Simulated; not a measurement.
Reaction (formal hydrolysis of a Ga–Ga bond): `C[O][Ga]([F])[GaH2]` + H₂O → `C[O][Ga]([OH])[F]` + `[GaH3]`

Computed with an electronic-structure code on PBE0-D4/def2-TZVP structures; ΔE is electronic, products minus reactants. CCSD(T)/CBS is the MP2 limit (def2-TZVPP, def2-QZVPP) plus CCSD(T) − MP2 in def2-TZVPP, frozen cores. This one scheme is used for every species. Functionals use def2-TZVPP. For Ga outer-core shells are correlated without core-valence functions, which leaves a few kJ/mol of doubt a bond. Scalar relativity is left out up to krypton. One conformer a species, not always the lowest.

```tsv
level	ΔE (kJ/mol)	difference from CCSD(T)/CBS
PBE-D4	23.1	11.2
BLYP-D4	17.9	6.0
B97M-V	-1.3	-13.2
BHLYP-D4	9.3	-2.6
ωB97X-V	1.2	-10.7
B2PLYP	3.3	-8.6
PBE	20.8	8.9
revPBE	20.1	8.2
BLYP	14.4	2.5
PBE0	15.8	3.9
r2SCANh	7.0	-4.9
RPA@PBE/def2-TZVPP	0.1	-11.8
HF/def2-SVP	-19.2	-31.1
CCSD(T)/def2-SVP	-14.8	-26.7
HF/def2-TZVPP	-12.7	-24.6
SCS-MP2/def2-TZVPP	-6.7	-18.6
CCSD(T)/CBS	11.9	0
```

(1) What do rigid-rotor, harmonic-oscillator terms from PBE0-D4/def2-TZVP frequencies (298.15 K, 1 bar) make of the CCSD(T)/CBS value? (An estimate is asked.)

Largest T1 diagnostic among the species: 0.015.

## Answers

(1) The calculation gave: ΔZPE = -6.3 kJ/mol, ΔH = +2.1 kJ/mol, ΔS = -17 J/(mol·K), ΔG = +7.1 kJ/mol.

The D4 term adds +3.8 kJ/mol with B3LYP and +2.3 kJ/mol with PBE0; it sums over pairs of atoms, weighted by their polarisabilities, and B3LYP, whose exchange is more repulsive, gets the larger term. At CCSD(T), def2-SVP lies −26.7 kJ/mol from the extrapolated value and def2-TZVPP −10.7 kJ/mol. From BLYP to BHLYP (50 % exact exchange), in def2-TZVPP and without D4, ΔE moves by −11.3 kJ/mol.

CCSD(T)/CBS has its own doubt, a few kJ/mol and more with outer-core shells, so smaller differences from it don't rank the levels.

B3LYP here is the variant with VWN-RPA as its local correlation; programs differ in this.

Wall-clock times of runs on species here (3 to 10 atoms): BLYP-D4/def2-TZVPP single point (4 runs), 0.2 to 4.5 s each on 2 to 4 threads; PBE0-D4/def2-TZVP vibrational analysis (4 runs), 0.8 to 90 s each on 2 to 4 threads, plus one NVIDIA H100 GPU for one of the runs. They ran on AMD EPYC 7R13 or Intel Xeon Platinum 8488C (where recorded). Some hosts and some GPUs were shared, so the times are rough. The program was a development build.
